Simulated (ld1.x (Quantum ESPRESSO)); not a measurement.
Pseudopotential generation for antimony (Sb): ultrasoft, PBEsol, scalar-relativistic.

Input for ld1.x (Quantum ESPRESSO) 7.5:

```
&input
   title='Sb', zed=51., rel=1, dft='PBESOL', iswitch=3,
   config='[Kr] 4d10 5s2 5p3 5d-2',
   nld=3, rlderiv=2.65, eminld=-3.0, emaxld=5.0, deld=0.02
 /
 &inputp
   pseudotype=3, tm=.true., lloc=-1, rcloc=1.90,
   nlcc=.true., rcore=2.05,
   which_augfun='PSQ', rmatch_augfun=1.45,
   file_pseudopw='Sb.UPF', file_wfcaegen='ae.wfc', file_wfcncgen='nc.wfc', file_beta='beta', file_chi='chi', file_wfcusgen='us.wfc'
 /
5
5S  1  0   2.00   0.00  1.85  2.00  0.0
5S  1  0   0.00   3.80  1.85  2.00  0.0
5P  2  1   3.00   0.00  2.00  2.45  0.0
5P  2  1   0.00   4.90  2.00  2.45  0.0
5D  3  2  -2.00   0.35  1.60  2.10  0.0
 &test
   configts(1)='5s2 5p3'
 /
```

Command:

```bash
ld1.x < Sb.in > Sb.out
```

Output (shortened: banner, matrices, multipoles, cross overlaps and the repeated all-electron block are left out):

```
[... start of the log left out ...]
     s(3S/3S) =  1.000000  <r> =   0.3308  <r2> =    0.1251  r(max) =   0.2991
     s(3P/3P) =  1.000000  <r> =   0.3289  <r2> =    0.1255  r(max) =   0.2918
     s(4S/4S) =  1.000000  <r> =   0.7908  <r2> =    0.7074  r(max) =   0.7266
     s(4P/4P) =  1.000000  <r> =   0.8525  <r2> =    0.8298  r(max) =   0.7639
     s(3D/3D) =  1.000000  <r> =   0.3055  <r2> =    0.1107  r(max) =   0.2449
     s(4D/4D) =  1.000000  <r> =   1.0310  <r2> =    1.2571  r(max) =   0.8442
     s(5S/5S) =  1.000000  <r> =   2.2237  <r2> =    5.6328  r(max) =   1.9025
     s(5P/5P) =  1.000000  <r> =   2.9067  <r2> =    9.8387  r(max) =   2.3530

     ------------------------ End of All-electron run ------------------------

     --------------------- Generating US pseudopotential ---------------------

      Generating local potential from pseudized AE potential:
      Matching radius rcloc =   1.9000

      Local pseudo, rcloc= 1.903 Estimated cut-off energy=     6.86 Ry

      Computing core charge for nlcc:

       r > 2.05 : true rho core
       r < 2.05 : rho core = a sin(br)/r    a=   1.13  b=   1.35

      Integrated core pseudo-charge :   2.10
      Wfc-us  5S rcutus= 2.000  Estimated cut-off energy=    11.36 Ry
      Wfc-us  5S rcutus= 2.000  Estimated cut-off energy=    21.40 Ry
      Wfc-us  5P rcutus= 2.443  Estimated cut-off energy=    12.65 Ry
      Wfc-us  5P rcutus= 2.443  Estimated cut-off energy=    26.89 Ry
      Wfc-us  5D rcutus= 2.103  Estimated cut-off energy=    22.84 Ry

 %%%%%%%%%%%%%%%%%%%%%%%%%%%%%%%%%%%%%%%%%%%%%%%%%%%%%%%%%%%%%%%%%%%%%%%%%%%%%%
     Error in routine find_q (1):
     problem finding q
 %%%%%%%%%%%%%%%%%%%%%%%%%%%%%%%%%%%%%%%%%%%%%%%%%%%%%%%%%%%%%%%%%%%%%%%%%%%%%%

     stopping ...
```

The run stopped because no Bessel wave vectors were found that match the logarithmic derivative at the chosen radius.

The run took about 0.12 s on one core of a shared server CPU.
